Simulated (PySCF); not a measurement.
# Electric field gradients and quadrupole coupling constants

C₇H₁₃NOSi.
Geometry (GFN2-xTB, Å), atoms numbered from 1 in this order:
```xyz
23
C7H13NOSi angstrom
C     -3.127   -1.616    0.793
N     -1.809   -1.072    0.700
C     -1.632    0.094    0.260
C     -0.297    0.693    0.144
Si    -0.076    2.155   -1.054
C      0.549    0.699    1.377
C      0.868   -0.281    0.281
C      2.015    0.009   -0.580
C      3.000   -1.107   -0.790
O      2.146    1.100   -1.103
H     -3.310   -1.894    1.832
H     -3.911   -0.924    0.456
H     -3.165   -2.527    0.194
H     -2.465    0.733   -0.069
H      0.145    1.713   -2.426
H     -1.433    2.748   -1.059
H      0.791    3.182   -0.498
H      1.232    1.524    1.522
H      0.138    0.284    2.287
H      0.639   -1.319    0.479
H      3.819   -0.777   -1.423
H      2.493   -1.949   -1.258
H      3.385   -1.442    0.171
```

Field gradients from the PBE0/pcSseg-1 density (PySCF, non-relativistic), principal values in atomic units, ordered |Vxx| ≤ |Vyy| ≤ |Vzz|:

```json
{"atom": "N2", "Vxx": "0.3944", "Vyy": "0.6656", "Vzz": "-1.0600"}
{"atom": "O10", "Vxx": "0.5954", "Vyy": "1.1177", "Vzz": "-1.7130"}
```

Question: Find the asymmetry η = (Vxx − Vyy)/Vzz and the couplings χ = eQV/h (234.96 MHz × Q in barn × V in au), with Q(14N) = 0.02044 b, Q(17O) = −0.0256 b.

Answer: 
```csv
atom,environment,nucleus,η,χzz (MHz),χxx (MHz),χyy (MHz)
N2,imine nitrogen,14N,0.26,-5.09,1.89,3.20
O10,ketone oxygen,17O,0.30,10.30,-3.58,-6.72
```

Question: What is Vzz at N2 in SI units (1 au = 9.71736 × 10²¹ V/m²)?

Answer: -1.0600 au = -10.300 × 10²¹ V/m².

Question: And the gradient at the other heavy atoms, for which no coupling is worked out here?

Answer: 
```tsv
atom	environment	Vzz (au)	η
C1	N-methyl carbon	0.210	0.01
C3	imine carbon	0.365	0.19
C4	sp3 carbon bound to silicon	0.220	0.60
Si5	SiH3 silicon	-0.289	0.75
C6	three-membered-ring carbon	0.180	0.88
C7	sp3 carbon next to a carbonyl	0.208	0.09
C8	ketone carbonyl carbon	0.589	0.14
C9	methyl carbon next to a carbonyl	-0.067	0.83
```

Question: What couplings would deuterons (Q(2H) = 0.00286 b) have in place of the hydrogens, at this geometry?

Answer: 
| atom | bonded to | bond length (Å) | Vzz (au) | η | χzz (kHz) |
| --- | --- | --- | --- | --- | --- |
| H11 | C1 | 1.091 | 0.3045 | 0.04 | 205 |
| H12 | C1 | 1.099 | 0.2875 | 0.07 | 193 |
| H13 | C1 | 1.091 | 0.3041 | 0.04 | 204 |
| H14 | C3 | 1.101 | 0.2823 | 0.06 | 190 |
| H15 | Si5 | 1.458 | 0.1686 | 0.04 | 113 |
| H16 | Si5 | 1.481 | 0.1499 | 0.04 | 101 |
| H17 | Si5 | 1.455 | 0.1706 | 0.05 | 115 |
| H18 | C6 | 1.080 | 0.3240 | 0.06 | 218 |
| H19 | C6 | 1.081 | 0.3247 | 0.05 | 218 |
| H20 | C7 | 1.081 | 0.3174 | 0.08 | 213 |
| H21 | C9 | 1.087 | 0.3124 | 0.01 | 210 |
| H22 | C9 | 1.088 | 0.3121 | 0.03 | 210 |
| H23 | C9 | 1.088 | 0.3123 | 0.03 | 210 |

One conformer (not necessarily the lowest) at the GFN2-xTB geometry, without solvent, vibrations or thermal averaging. GFN2-xTB bond lengths can be off by several hundredths of an ångström, more for odd bonds, and the gradients follow them. A larger basis could move these couplings by a tenth or more.

Run time: the PBE0/pcSseg-1 NMR shielding run behind this (23 atoms in its input) took 3.2 min of wall time on one thread of Intel Xeon at 2.5 GHz, with a peak memory of 1.1 GiB. The host was shared with other jobs, which can slow a run.
